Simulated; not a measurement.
Reactions of `C[O][GeH2][C]#N`.

Computed with an electronic-structure code on PBE0-D4/def2-TZVP structures; ΔE is electronic, products minus reactants. CCSD(T)/CBS adds triple-zeta CCSD(T) − MP2 to the extrapolated MP2 energy (def2 sets, frozen cores). This one scheme is used for every species. For Ge outer-core shells are correlated without core-valence functions, which leaves a few kJ/mol of doubt a bond. Scalar relativity is left out up to krypton. One conformer a species, not always the lowest. Close contacts that the SMILES don't draw, and that count in the energies: O···B 1.68 Å in `BCO`.

Q: Order these by ΔE at CCSD(T)/CBS, lowest first. (Estimate.)
A. `C[O][GeH2][C]#N` + `N#CB(Cl)Cl` → `N#[C][GeH2][C]#N` + `COB(Cl)Cl`
B. `C[O][GeH2][C]#N` + `C#N` → `N#[C][GeH2][C]#N` + CH₃OH
C. `C[O][GeH2][C]#N` + `BCO` → `BCOC#N` + `C[O][GeH3]`
D. `C[O][GeH2][C]#N` + CH₄ → `C[O][GeH2][CH3]` + `C#N`
E. `C[O][GeH2][C]#N` → `N=[C]1[CH2][GeH]1[OH]`
F. `C[O][GeH2][C]#N` → `C#N` + `C[O][GeH]`
G. `C[O][GeH2][C]#N` + H₂S → `C[O][GeH2][SH]` + `C#N`
H. `C[O][GeH2][C]#N` + `C=N` → `C=NC#N` + `C[O][GeH3]`

A: A (-0.97 eV), G (-0.38 eV), B (+0.13 eV), D (+0.31 eV), H (+0.71 eV), C (+1.00 eV), F (+1.21 eV), E (+1.31 eV).

Largest T1 diagnostic: 0.016, for `C=NC#N`.

Wall times of runs on species here: PBE0-D4/def2-TZVP vibrational analysis (15 runs), 1.7 s to 2.5 min each. They ran on 2 to 4 threads of various AMD EPYC, Arm Neoverse and Intel Xeon processors (where recorded). Some shared hosts; development build.
